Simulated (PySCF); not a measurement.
PySCF was given this input:
```python
from pyscf import gto, scf, dft

mol = gto.M(
    atom='''
C    -1.572104   -0.621748   -0.509467
C    -0.517923    0.089625   -0.152124
Cl   -0.626618    1.715565    0.413803
C     0.895252   -0.442321   -0.167265
F     1.026458   -1.439487   -1.071382
F     1.217762   -0.982723    1.034371
H    -1.451305   -1.634373   -0.853447
H    -2.567225   -0.217018   -0.477296
H     1.641704    0.333347   -0.397672
''',
    basis='pcseg-0',
    charge=0,
    spin=0,
    verbose=4,
    max_memory=1800,
)

mf = dft.RKS(mol)
mf.xc = 'b3lyp'
mf = mf.density_fit(auxbasis='def2-universal-jkfit')
mf.kernel()
```

**Question.** Give the total energy at the level DF-B3LYP/pcseg-0 in PySCF.

**Answer.** -21076.9196 eV

**Question.** Predict the Mulliken (on the basis functions themselves) charges in atom order from DF-B3LYP/pcseg-0.

**Answer.** C1 -0.25, C2 -0.39, Cl3 0.09, C4 0.58, F5 -0.35, F6 -0.34, H7 0.23, H8 0.22, H9 0.21

**Question.** Roughly what does it cost on one core?

**Answer.** around 10 core-seconds (rough).
